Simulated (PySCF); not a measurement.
Compound: C11H11N.
Structure used (PBE0-D3(BJ)/def2-SVP), in Å, numbered top down from 1:
```
atom  x, y, z in Å
C1    -4.455    0.785    1.081
C2    -3.505    0.132    0.470
C3    -2.537   -0.524   -0.149
C4    -2.785   -1.696   -1.055
C5    -1.154   -0.088    0.055
N6    -0.187   -0.693   -0.515
C7     1.123   -0.241   -0.366
C8     2.143   -1.200   -0.268
C9     3.469   -0.808   -0.117
C10    3.804    0.547   -0.093
C11    2.801    1.506   -0.220
C12    1.470    1.120   -0.354
H13   -4.799    0.489    2.079
H14   -4.943    1.649    0.615
H15   -3.854   -1.933   -1.121
H16   -2.236   -2.575   -0.685
H17   -2.392   -1.484   -2.060
H18   -1.002    0.773    0.733
H19    1.864   -2.255   -0.305
H20    4.250   -1.567   -0.028
H21    4.848    0.853    0.011
H22    3.057    2.569   -0.224
H23    0.690    1.875   -0.484
```

Level of theory: PBE0-D3(BJ)/def2-SVP geometry optimisation, gas phase (PySCF).

Take the most abundant isotopes and a rigid rotor. The values belong to one conformer with, in the numbering `[CH2:1]=[C:2]=[C:3]([CH3:4])/[CH:5]=[N:6]/[c:7]1[cH:8][cH:9][cH:10][cH:11][cH:12]1`, C2–C3–C5–N6 180°, C5–N6–C7–C8 143°.

Problem. Give the principal moments of inertia and the rotational constants in GHz.

Solution. Ia = 196.12, Ib = 1245.41, Ic = 1388.89 u·Å²; 505379 MHz·u·Å²/I gives 2577, 405.8 and 363.9 MHz, that is A = 2.5769, B = 0.4058, C = 0.3639 GHz.

Problem. Classify the top.

Solution. A near-prolate asymmetric top. Ray's parameter κ = (2B − A − C)/(A − C) = -0.962; −1 is the prolate and +1 the oblate limit.

Problem. Is it planar, by Δ = Ic − Ia − Ib?

Solution. Not planar: Δ = Ic − Ia − Ib = -52.64 u·Å². For a rigid frame Δ = −2 Σ m c², so Σ m c² = 26.32 u·Å² lies off the ab plane: 8.16 from hydrogen and 18.16 from heavier atoms. The atom farthest from that plane is 1.53 Å away.

Problem. Give the other two planar moments, Paa and Pbb, and the rms extents of the mass along the axes.

Solution. Paa = Σ m a² = (Ib + Ic − Ia)/2 = 1219.09 and Pbb = Σ m b² = (Ia + Ic − Ib)/2 = 169.80 u·Å². With the mass M = 157.09 u, the rms extents √(P/M) along a, b and c are 2.79, 1.04, 0.41 Å.

Problem. Where do the levels up to J = 2 lie, in K?

Solution. Above 0(0,0), as E/k:
J = 1: 1(0,1) 0.037, 1(1,1) 0.141, 1(1,0) 0.143
J = 2: 2(0,2) 0.111, 2(1,2) 0.213, 2(1,1) 0.219, 2(2,1) 0.532, 2(2,0) 0.532
Those of J = 1 are B + C, A + C and A + B.

Problem. Which types of transition are allowed, and where do some lines up to J = 2 fall?

Solution. The dipole components are |μa| = 1.05 D, |μb| = 1.12 D, |μc| = 0.33 D. Intensities carry the squares of the components, which stand as 0.89 : 1.00 : 0.09 (a : b : c). Some lines, for components of 0.1 D or more:

```csv
type,branch,"J(Ka,Kc)",MHz,lower level (cm⁻¹)
a,R,"1(0,1) ← 0(0,0)",770,0.000
a,R,"2(1,2) ← 1(1,1)",1497,0.098
a,R,"2(0,2) ← 1(0,1)",1539,0.026
a,R,"2(1,1) ← 1(1,0)",1581,0.099
c,Q,"2(1,2) ← 2(0,2)",2130,0.077
c,Q,"1(1,1) ← 1(0,1)",2171,0.026
b,Q,"1(1,0) ← 1(0,1)",2213,0.026
b,Q,"2(1,1) ← 2(0,2)",2256,0.077
b,R,"1(1,1) ← 0(0,0)",2941,0.000
c,R,"1(1,0) ← 0(0,0)",2983,0.000
b,R,"2(1,2) ← 1(0,1)",3668,0.026
c,R,"2(1,1) ← 1(0,1)",3794,0.026
c,Q,"2(2,1) ← 2(1,1)",6513,0.152
b,Q,"2(2,0) ← 2(1,1)",6514,0.152
b,Q,"2(2,1) ← 2(1,2)",6639,0.148
b,R,"2(2,1) ← 1(1,0)",8095,0.099
c,R,"2(2,0) ← 1(1,0)",8095,0.099
c,R,"2(2,1) ← 1(1,1)",8136,0.098
b,R,"2(2,0) ← 1(1,1)",8137,0.098
```

Problem. Estimate the classical rotational partition function at 10 K, 200 K and 500 K.

Solution. Point group C1, symmetry number σ = 1; q = (√π/σ)·√((kT/h)³/(ABC)), k/h = 20836.6 MHz/K: 8640 at 10 K, 773000 at 200 K, 3060000 at 500 K.

No PBE0-D3(BJ)/def2-SVP frequencies stand behind this structure, so it isn't proved a minimum. No vibrational averaging or centrifugal distortion is included, and the geometry carries the error of its method. A rigid rotor knows nothing of internal rotation, which can split or shift real lines. Quadrupole hyperfine structure (14N) is left out.

The PBE0-D3(BJ)/def2-SVP geometry optimisation behind this (23 atoms in its input) needed 4.4 min of wall time on one thread (processor not recorded).
